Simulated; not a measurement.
All-electron atom: V I in [Ar] 3d3 4s2.

Method: Dirac Kohn-Sham, PBE, spin-unpolarised, spherical densities, point nucleus; open shells are shared between the two j in proportion to 2j + 1; speed of light set to 1370.36 atomic units (10 times the physical value, a model run); computed with a radial shooting solver on a logarithmic mesh with Libxc functionals.

Energy parts (hartree):
part                       energy
total                  -943.63574
kinetic                 942.91376
electron-nucleus      -2237.04533
Hartree                 395.31633
exchange-correlation    -44.82050

Orbitals (lengths in bohr, moments of r in powers of bohr):
orbital  occ.  eigenvalue (hartree)     <r^2>   <1/r>
1s1/2       2             -195.7274  0.006031   22.53
2s1/2       2             -21.87382    0.1142   4.737
2p1/2       2             -18.44967   0.09317   4.677
2p3/2       4             -18.44710   0.09319   4.677
3s1/2       2              -2.54194     1.054   1.470
3p1/2       2              -1.61355     1.225   1.346
3p3/2       4              -1.61325     1.225   1.346
3d3/2     1.2              -0.19642     2.799  0.9635
3d5/2     1.8              -0.19639     2.800  0.9635
4s1/2       2              -0.17081     13.20  0.3841

The highest occupied level is 4s1/2 at -4.648 eV. The density falls to 0.001 e/bohr^3 at r = 4.75 bohr.

Time and hardware: the calculation behind this took 0.09 s on one thread (processor not recorded).
